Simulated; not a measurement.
These are the eigenvalues of the occupied orbitals of an atom or ion with whole-number occupations (hartree). Calculated with a radial shooting solver on a logarithmic mesh with Libxc functionals: scalar-relativistic Kohn-Sham, LDA (Slater exchange, Perdew-Zunger correlation), spin-unpolarised, spherical densities, point nucleus.

| orbital | eigenvalue |
|---|---|
| 1s | -6272.337 |
| 2s | -1249.135 |
| 2p | -963.2148 |
| 3s | -330.3358 |
| 3p | -253.6417 |
| 3d | -203.4779 |
| 4s | -91.89335 |
| 4p | -67.07996 |
| 4d | -47.98057 |
| 4f | -29.55337 |
| 5s | -22.83815 |
| 5p | -14.69157 |
| 5d | -7.90143 |
| 6s | -3.97922 |
| 6p | -1.96412 |
| 5f | -1.68569 |
| 7s | -0.56282 |
| 6d | -0.48645 |

Which element is it, and in what charge state? The configuration may be excited.

Answer. Z = 107, bohrium, charge +1: Bh+ in [Rn] 5f14 6d4 7s2. The list shows which subshells hold electrons but not how many an open one holds; the 1s level, -6272.3 hartree, gives Z - s = 112.0 by -(Z - s)^2/2, which with screening and relativity narrows Z to a few neighbours, and the depths of the outer levels then fix element, charge and occupations together.

The run behind this took 0.17 s (wall time) on one thread (processor not recorded).
